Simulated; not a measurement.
Someone meant to run CAM-B3LYP/3-21G on C$_{3}$H$_{3}$ (SMILES [C]1=CC1), doublet, at a GFN2-xTB geometry.

The program was given this input:
Input:
```yaml
crystal:
  periodic: [false, false, false]
  atoms:
    - {symbol: C, position_ang: [0.01666932, -0.11091760, 0.82667082]}
    - {symbol: C, position_ang: [0.00408853, -0.69905031, -0.53382474]}
    - {symbol: C, position_ang: [-0.02162935, 0.58225352, -0.59208061]}
    - {symbol: H, position_ang: [0.93754951, -0.07354811, 1.39599007]}
    - {symbol: H, position_ang: [-0.25365026, -0.11024074, 1.00707474]}
    - {symbol: H, position_ang: [-0.04792456, 1.54849588, -1.02860011]}
basis:
  gaussian:
    orbitals: 3-21G.json
hamiltonian:
  xc: cam_b3lyp
magnetization: {spin_polarized: true, initial_magnetization: 1}
```
The basis file holds 3-21G in the JSON format of the Basis Set Exchange.

It wrote (shortened):

```
Functional definition: CAM-B3LYP
450 factors; integrals over basis functions are off by at most 8.6e-4 eV
156 factors; integrals over basis functions are off by at most 6.1e-6 eV
mean field evaluation 1: about -3046.5124 eV, gradient 4.1e1 eV
mean field evaluation 2: about -3046.8711 eV, gradient 3.8e1 eV
mean field evaluation 4: about -3054.0845 eV, gradient 2.7e0 eV
mean field evaluation 8: about -3054.2019 eV, gradient 1.3e-1 eV
mean field evaluation 16: about -3054.2032 eV, gradient 3.3e-4 eV
mean field -3054.20318552 eV, -112.2398968545 hartree, gradient 3.9e-5 eV, S^2 0.762374; 0 other end points of the search recorded, 0 dependent functions left out
reference -3054.20325550 eV, -112.2398994262 hartree; 11, 10 occupied and 22, 23 virtual orbitals, 450 factors
Total energy: -3054.20325550 eV, -112.2398994262 hartree
```

**Question.** Diagnose this run.

**Answer.** Two atoms were placed far too close. The run ends without an error, but with the wrong result: -112.23990 Eh against -115.20537 Eh for the correct input (2.97 Eh). Mend: move them back to a bonding distance.
```diff
-    - {symbol: H, position_ang: [-0.25365026, -0.11024074, 1.00707474]}
+    - {symbol: H, position_ang: [-0.88439594, -0.10866141, 1.42801722]}
```
